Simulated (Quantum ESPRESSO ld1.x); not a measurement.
Input (ld1.x (Quantum ESPRESSO 7.5)):

```
 &input
    atom='Cf',
    iswitch=1,
    rel=2,
    dft='PBESOL',
    config='[Rn] 5f8',
    rel_dist='energy',
    verbosity='high',
    lsmall=.true.,
    prefix='ld1',
    max_out_wfc=37,
    file_charge='ld1.rho',
 /
```

Command: `OMP_NUM_THREADS=1 ld1.x < ld1.in > ld1.out`

It prints (banner and zero overlaps left out):

```
     Program LD1 v.7.5 starts

     --------------------------- All-electron run ----------------------------

     dirac relativistic calculation

     atomic number is 98.00
     dft =PBESOL   lsd =0 sic =0 latt =0  beta=0.20 tr2=1.0E-14
     Exchange-correlation= PBESOL
                           (   1   4  10   8   0   0   0)
     mesh =2149 r(mesh) =  99.38811 a.u. xmin = -8.00 dx = 0.00800
     1 Ry =  13.60569312 eV, c = 137.03599908

     n l j   nl                  e(Ry)          e(Ha)          e(eV)
     Spin orbit split results
     1 0 0.5 1S 1( 2.00)   -9955.945673835   -4977.972836918-135457.5415874
     2 0 0.5 2S 1( 2.00)   -1908.049253955    -954.024626978 -25960.3326129
     2 1 0.5 2P 1( 2.00)   -1842.783128913    -921.391564457 -25072.3417442
     2 1 1.5 2P 1( 4.00)   -1455.407107393    -727.703553696 -19801.8224722
     3 0 0.5 3S 1( 2.00)    -493.668724486    -246.834362243  -6716.7051698
     3 1 0.5 3P 1( 2.00)    -464.168004674    -232.084002337  -6315.3274291
     3 1 1.5 3P 1( 4.00)    -373.424437555    -186.712218777  -5080.6983020
     4 0 0.5 4S 1( 2.00)    -132.761228234     -66.380614117  -1806.3085300
     4 1 0.5 4P 1( 2.00)    -119.264059688     -59.632029844  -1622.6701967
     4 1 1.5 4P 1( 4.00)     -94.848445911     -47.424222955  -1290.4788483
     3 2 1.5 3D 1( 4.00)    -328.231647018    -164.115823509  -4465.8190626
     3 2 2.5 3D 1( 6.00)    -310.555294267    -155.277647134  -4225.3200315
     5 0 0.5 5S 1( 2.00)     -32.881093395     -16.440546698   -447.3700663
     5 1 0.5 5P 1( 2.00)     -27.398982078     -13.699491039   -372.7821420
     5 1 1.5 5P 1( 4.00)     -21.167099414     -10.583549707   -287.9930589
     4 2 1.5 4D 1( 4.00)     -73.849282220     -36.924641110  -1004.7706712
     4 2 2.5 4D 1( 6.00)     -69.474717476     -34.737358738   -945.2516858
     6 0 0.5 6S 1( 2.00)      -7.315197578      -3.657598789    -99.5283334
     5 2 1.5 5D 1( 4.00)     -13.214683892      -6.607341946   -179.7949337
     5 2 2.5 5D 1( 6.00)     -12.284712499      -6.142356250   -167.1420284
     4 3 2.5 4F 1( 6.00)     -41.803369175     -20.901684587   -568.7638125
     4 3 3.5 4F 1( 8.00)     -40.604214164     -20.302107082   -552.4484774
     6 1 0.5 6P 1( 2.00)      -5.634127842      -2.817063921    -76.6562144
     6 1 1.5 6P 1( 4.00)      -4.541290746      -2.270645373    -61.7874083
     5 3 2.5 5F 1( 6.00)      -3.625967342      -1.812983671    -49.3337989
     5 3 3.5 5F 1( 2.00)      -3.490593084      -1.745296542    -47.4919383
     Averaged results
     1 0     1S 1( 2.00)   -9955.945673835   -4977.972836918-135457.5415874
     2 0     2S 1( 2.00)   -1908.049253955    -954.024626978 -25960.3326129
     2 1     2P 1( 6.00)   -1584.532447900    -792.266223950 -21558.6622295
     3 0     3S 1( 2.00)    -493.668724486    -246.834362243  -6716.7051698
     3 1     3P 1( 6.00)    -403.672293261    -201.836146631  -5492.2413444
     4 0     4S 1( 2.00)    -132.761228234     -66.380614117  -1806.3085300
     4 1     4P 1( 6.00)    -102.986983837     -51.493491918  -1401.2092977
     3 2     3D 1(10.00)    -317.625835367    -158.812917684  -4321.5196439
     5 0     5S 1( 2.00)     -32.881093395     -16.440546698   -447.3700663
     5 1     5P 1( 6.00)     -23.244393635     -11.622196818   -316.2560866
     4 2     4D 1(10.00)     -71.224543374     -35.612271687   -969.0592800
     6 0     6S 1( 2.00)      -7.315197578      -3.657598789    -99.5283334
     5 2     5D 1(10.00)     -12.656701056      -6.328350528   -172.2031905
     4 3     4F 1(14.00)     -41.118137740     -20.559068870   -559.4407639
     6 1     6P 1( 6.00)      -4.905569778      -2.452784889    -66.7436770
     5 3     5F 1( 8.00)      -3.548610623      -1.774305312    -48.2813072

     final scf error:  2.0E-15 reached in  32 iterations

     Etot =  -66196.793456 Ry,  -33098.396728 Ha, -900653.257482 eV

     Ekin =   84556.642449 Ry,   42278.321225 Ha, 1150451.728673 eV
     Encl = -173829.599619 Ry,  -86914.799810 Ha,-2365072.188113 eV
     Eh   =   24136.795689 Ry,   12068.397844 Ha,  328397.835114 eV
     Exc  =   -1060.631974 Ry,    -530.315987 Ha,  -14430.633157 eV

     normalization and overlap integrals

     s(1S/1S) =  1.000000  <r> =   0.0124  <r2> =    0.0002  r(max) =   0.0072
     LC norm =  0.85150625 + SC norm =  0.14849375 =  1.00000000
     s(2S/2S) =  1.000000  <r> =   0.0511  <r2> =    0.0032  r(max) =   0.0438
     LC norm =  0.96456310 + SC norm =  0.03543690 =  1.00000000
     s(2P/2P) =  1.000000  <r> =   0.0410  <r2> =    0.0022  r(max) =   0.0315
     LC norm =  0.96444565 + SC norm =  0.03555435 =  1.00000000
     s(2P/2P) =  1.000000  <r> =   0.0521  <r2> =    0.0033  r(max) =   0.0404
     LC norm =  0.97080555 + SC norm =  0.02919445 =  1.00000000
     s(3S/3S) =  1.000000  <r> =   0.1335  <r2> =    0.0206  r(max) =   0.1248
     LC norm =  0.98773455 + SC norm =  0.01226545 =  1.00000000
     s(3P/3P) =  1.000000  <r> =   0.1250  <r2> =    0.0184  r(max) =   0.1152
     LC norm =  0.98778356 + SC norm =  0.01221644 =  1.00000000
     s(3P/3P) =  1.000000  <r> =   0.1448  <r2> =    0.0244  r(max) =   0.1341
     LC norm =  0.98966426 + SC norm =  0.01033574 =  1.00000000
     s(4S/4S) =  1.000000  <r> =   0.2884  <r2> =    0.0941  r(max) =   0.2756
     LC norm =  0.99543720 + SC norm =  0.00456280 =  1.00000000
     s(4P/4P) =  1.000000  <r> =   0.2858  <r2> =    0.0932  r(max) =   0.2712
     LC norm =  0.99554443 + SC norm =  0.00445557 =  1.00000000
     s(4P/4P) =  1.000000  <r> =   0.3241  <r2> =    0.1193  r(max) =   0.3082
     LC norm =  0.99626974 + SC norm =  0.00373026 =  1.00000000
     s(3D/3D) =  1.000000  <r> =   0.1244  <r2> =    0.0182  r(max) =   0.1030
     LC norm =  0.98976610 + SC norm =  0.01023390 =  1.00000000
     s(3D/3D) =  1.000000  <r> =   0.1301  <r2> =    0.0197  r(max) =   0.1072
     LC norm =  0.99021445 + SC norm =  0.00978555 =  1.00000000
     s(5S/5S) =  1.000000  <r> =   0.5890  <r2> =    0.3881  r(max) =   0.5661
     LC norm =  0.99843741 + SC norm =  0.00156259 =  1.00000000
     s(5P/5P) =  1.000000  <r> =   0.6082  <r2> =    0.4156  r(max) =   0.5752
     LC norm =  0.99854143 + SC norm =  0.00145857 =  1.00000000
     s(5P/5P) =  1.000000  <r> =   0.6885  <r2> =    0.5322  r(max) =   0.6486
     LC norm =  0.99880869 + SC norm =  0.00119131 =  1.00000000
     s(4D/4D) =  1.000000  <r> =   0.3183  <r2> =    0.1167  r(max) =   0.2961
     LC norm =  0.99648391 + SC norm =  0.00351609 =  1.00000000
     s(4D/4D) =  1.000000  <r> =   0.3294  <r2> =    0.1247  r(max) =   0.3058
     LC norm =  0.99665208 + SC norm =  0.00334792 =  1.00000000
     s(6S/6S) =  1.000000  <r> =   1.2727  <r2> =    1.8056  r(max) =   1.1724
     LC norm =  0.99960227 + SC norm =  0.00039773 =  1.00000000
     s(5D/5D) =  1.000000  <r> =   0.7551  <r2> =    0.6472  r(max) =   0.6914
     LC norm =  0.99901864 + SC norm =  0.00098136 =  1.00000000
     s(5D/5D) =  1.000000  <r> =   0.7823  <r2> =    0.6947  r(max) =   0.7139
     LC norm =  0.99907705 + SC norm =  0.00092295 =  1.00000000
     s(4F/4F) =  1.000000  <r> =   0.3132  <r2> =    0.1142  r(max) =   0.2564
     LC norm =  0.99699333 + SC norm =  0.00300667 =  1.00000000
     s(4F/4F) =  1.000000  <r> =   0.3185  <r2> =    0.1179  r(max) =   0.2605
     LC norm =  0.99706252 + SC norm =  0.00293748 =  1.00000000
     s(6P/6P) =  1.000000  <r> =   1.3980  <r2> =    2.1867  r(max) =   1.2700
     LC norm =  0.99967241 + SC norm =  0.00032759 =  1.00000000
     s(6P/6P) =  1.000000  <r> =   1.6134  <r2> =    2.9083  r(max) =   1.4550
     LC norm =  0.99975329 + SC norm =  0.00024671 =  1.00000000
     s(5F/5F) =  1.000000  <r> =   1.0727  <r2> =    1.3705  r(max) =   0.8513
     LC norm =  0.99948896 + SC norm =  0.00051104 =  1.00000000
     s(5F/5F) =  1.000000  <r> =   1.0987  <r2> =    1.4394  r(max) =   0.8651
     LC norm =  0.99951041 + SC norm =  0.00048959 =  1.00000000

     LC charge = 93.11889343 + SC charge =  0.88110657 = 94.00000000

     ------------------------ End of All-electron run ------------------------
```

Run on one thread of a shared host, so times are rough (Intel(R) Xeon(R) Processor @ 2.60GHz): 0.67 s of CPU time, 2.2 s wall, 32 iterations on 2149 mesh points.
